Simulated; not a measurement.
## Molecular dynamics of CH$_{9}$FOSi$_{3}$

Input:

```yaml
crystal:
  periodic: [false, false, false]
  atoms:
    - { symbol: F, position_ang: [-2.003229, -0.56029, 0.678578] }
    - { symbol: C, position_ang: [-1.58952, -1.051792, -0.620326] }
    - { symbol: Si, position_ang: [0.285776, -0.649232, -0.772898] }
    - { symbol: Si, position_ang: [1.337967, -1.468464, 1.170579] }
    - { symbol: O, position_ang: [0.450965, 1.039606, -0.905041] }
    - { symbol: Si, position_ang: [0.077344, 2.552207, -0.208177] }
    - { symbol: H, position_ang: [-2.19078, -0.534536, -1.374487] }
    - { symbol: H, position_ang: [-1.802178, -2.125119, -0.658132] }
    - { symbol: H, position_ang: [0.81179, -1.266746, -2.041816] }
    - { symbol: H, position_ang: [0.888012, -2.886909, 1.400261] }
    - { symbol: H, position_ang: [0.955238, -0.64134, 2.36288] }
    - { symbol: H, position_ang: [2.835218, -1.462041, 1.027603] }
    - { symbol: H, position_ang: [0.326166, 2.522374, 1.277083] }
    - { symbol: H, position_ang: [-1.365313, 2.899529, -0.458288] }
    - { symbol: H, position_ang: [0.960842, 3.581953, -0.848319] }
basis:
  gaussian: { orbitals: "6-31G" }
hamiltonian:
  xc: pbe0
  dispersion: d4
md:
  timestep: 1.0
  n_steps: 71
  ensemble: nvt_langevin
  temperature: 700.0
  initial_velocities: maxwell_boltzmann
  seed: 413111
  friction: 0.001
```

Command:

```bash
$ dft run input.yaml --threads 1 --pin off --max-ram 2048MiB --backend cpu --events-out ev --progress --plain --runs-dir out
```

It starts from a relaxed structure.

Output, in part (step lines, the closing report, with atoms numbered from 0):

```
md step     0: t =     0.00 fs  T =   653.3 K  F+E_penalty+E_count = -29560.01726125 eV  E_kin = 1.266748 eV  (26 SCF iters)
[... lines left out ...]
Total energy: -29559.29235839 eV, -1086.2839581630 hartree
Atom 0 at    -1.904744    -0.922406     0.502713 Å, force    -1.553328     0.288618     0.796127 eV/Å
Atom 1 at    -1.570577    -1.099553    -0.866443 Å, force     0.503730     0.817045    -1.825247 eV/Å
Atom 2 at     0.338802    -0.619963    -0.664848 Å, force     0.554218    -0.137002    -1.102588 eV/Å
Atom 3 at     0.946018    -1.168137     1.572266 Å, force    -0.957112    -1.590058     0.563068 eV/Å
Atom 4 at     0.802768     1.037736    -1.001023 Å, force    -0.688508     0.463224     0.630155 eV/Å
Atom 5 at     0.345346     2.616867    -0.316225 Å, force    -0.106202    -1.274029    -0.187834 eV/Å
Atom 6 at    -2.151138    -0.377580    -1.606038 Å, force     0.902709    -1.443141     1.766156 eV/Å
Atom 7 at    -1.751959    -2.175066    -1.141765 Å, force     0.218503     1.002952     0.109629 eV/Å
Atom 8 at     1.089332    -1.432448    -1.732273 Å, force    -0.060787     0.262154     0.388803 eV/Å
Atom 9 at     0.017161    -2.340090     2.214301 Å, force     0.850112     1.184897    -0.746914 eV/Å
Atom 10 at     0.939775    -0.041628     2.540313 Å, force    -0.171151     0.378061     0.043279 eV/Å
Atom 11 at     2.330125    -1.726556     1.633467 Å, force     0.265991    -0.042129    -0.153485 eV/Å
Atom 12 at     0.636421     2.679316     1.162836 Å, force     0.249683     0.016057    -0.115229 eV/Å
Atom 13 at    -1.145108     2.725894    -0.408784 Å, force    -0.181453     0.108658    -0.130976 eV/Å
Atom 14 at     0.989812     3.713191    -1.094156 Å, force     0.173594    -0.035307    -0.034943 eV/Å
Dipole moment:    -0.144223     0.114623    -0.216508 e Å
```

The steps, from the saved trajectory:

```csv
time (fs),T (K),potential energy less start (eV)
0.0,653,0.000
2.0,499,0.316
4.0,465,0.362
6.0,408,0.456
8.0,312,0.664
10.0,329,0.622
12.0,339,0.632
14.0,387,0.556
16.0,478,0.414
18.0,363,0.680
20.0,381,0.636
22.0,445,0.492
24.0,336,0.706
26.0,368,0.630
28.0,330,0.700
30.0,384,0.610
32.0,478,0.400
34.0,365,0.604
36.0,452,0.409
38.0,460,0.364
40.0,319,0.637
42.0,344,0.609
44.0,364,0.601
46.0,359,0.648
48.0,428,0.513
50.0,362,0.655
52.0,406,0.532
54.0,479,0.403
56.0,341,0.701
58.0,362,0.649
60.0,358,0.687
62.0,341,0.763
64.0,377,0.681
66.0,374,0.704
68.0,437,0.577
70.0,426,0.576
```

All steps were run. The mean temperature of the second half is 45 % below the set value. A run of 0.071 ps of so small a system gives no equilibrium averages. Limits of this set-up: no polarisation functions.

The same pairs are bonded in the first frame and the last. Pairs count as bonded within 1.25 times the sum of covalent radii (0.12 Å more for H–H).

Last frame:

```xyz
15
Properties=species:S:1:pos:R:3
F -1.905 -0.922 0.503
C -1.571 -1.100 -0.866
Si 0.339 -0.620 -0.665
Si 0.946 -1.168 1.572
O 0.803 1.038 -1.001
Si 0.345 2.617 -0.316
H -2.151 -0.378 -1.606
H -1.752 -2.175 -1.142
H 1.089 -1.432 -1.732
H 0.017 -2.340 2.214
H 0.940 -0.042 2.540
H 2.330 -1.727 1.633
H 0.636 2.679 1.163
H -1.145 2.726 -0.409
H 0.990 3.713 -1.094
```

The run took 9.1 min on 1 thread of Arm Neoverse V1, with other jobs on the host, peak memory 0.21 GiB.
